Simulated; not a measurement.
Reactions of `C[CH2][AlH][CH2]C`.

Program: an electronic-structure code. Geometries: PBE0-D4/def2-TZVP. ΔE: electronic, gas phase. CBS: MP2 limit from def2 TZ/QZ plus the TZ coupled-cluster correction, frozen cores. This one scheme is used for every species. Functionals use def2-TZVPP. B3LYP here is the variant with VWN-RPA as its local correlation; programs differ in this. def2 core potentials past Kr. For Ga, Ge, I, Sc, Te outer-core shells are correlated without core-valence functions, which leaves a few kJ/mol of doubt a bond. Scalar relativity is left out up to krypton. One conformer a species, not always the lowest.

```
                                                                              reaction  CCSD/CBS(def2) (kJ/mol)  ωB97X-V (kJ/mol)  r2SCAN-D4 (kJ/mol)  B3LYP-D4 (kJ/mol)
`C[CH2][AlH][CH2]C` + `[OH][Sc]([OH])[OH]` → `C[O][Sc]([OH])[OH]` + `C[CH2][AlH][CH3]`                       31                28                  25                 24
 `C[CH2][AlH][CH2]C` + `[CH3][GeH]([OH])[F]` → `CC[O][GeH]([CH3])[F]` + `C[CH2][AlH2]`                       66                60                  67                 62
                     `C[CH2][AlH][CH2]C` + `CC(C)CN` → `C[CH2][AlH][CH2]N` + `CCC(C)C`                        9                 9                  11                  9
                   `C[CH2][AlH][CH2]C` + `CC(C)(C)I` → `C[CH2][AlH][I]` + `CCC(C)(C)C`                     -179              -180                -176               -168
                   `C[CH2][AlH][CH2]C` + `CCSS[SiH3]` → `C[CH2][AlH][SiH3]` + `CCSSCC`                       68                63                  63                 65
                   `C[CH2][AlH][CH2]C` + `[OH][GaH2]` → `C[CH2][AlH2]` + `CC[O][GaH2]`                       76                70                  75                 70
       `C[CH2][AlH][CH2]C` + `C[Te][AlH][SiH3]` → `C[CH2][AlH][AlH][SiH3]` + `CC[Te]C`                      137               137                 144                141
                  `C[CH2][AlH][CH2]C` + `C[SiH](O)F` → `CCO[SiH](C)F` + `C[CH2][AlH2]`                       67                59                  67                 61
                   `C[CH2][AlH][CH2]C` + `COB(O)Cl` → `COB(Cl)OC` + `C[CH2][AlH][CH3]`                       33                29                  29                 27
      `C[CH2][AlH][CH2]C` + `CC(=O)C(C)C(C)=O` → `C[CH2][AlH2]` + `CCCC(C(C)=O)C(C)=O`                       25                23                  31                 29
```

Task: Give the CCSD(T)/CBS values in the same order. (Estimate.)

Result: The calculation gave: 31, 67, 9, -175, 67, 77, 138, 68, 33, 25 kJ/mol.

Largest T1 diagnostic: 0.016, for `[OH][Sc]([OH])[OH]`.

Wall-clock times of runs on species here (5 to 24 atoms): PBE0-D4/def2-TZVPP single point (27 runs), 1.5 to 21 s each on 2 to 4 threads, plus one NVIDIA H100 GPU for 8 of the runs; r2SCAN-D4/def2-TZVPP single point (27 runs), 2.6 to 22 s each on 2 to 4 threads, plus one NVIDIA H100 GPU for 8 of the runs; PBE0-D4/def2-TZVP relaxation (27 runs), 6 s to 3.1 min each on 2 to 4 threads, plus one NVIDIA H100 GPU for 9 of the runs; PBE0-D4/def2-TZVP vibrational analysis (16 runs), 58 s to 9.5 min each on 2 to 4 threads, plus one NVIDIA H100 GPU for 2 of the runs. They ran on various AMD EPYC, Arm Neoverse and Intel Xeon processors (where recorded). Some hosts and some GPUs were shared with other jobs. The program was a development build.
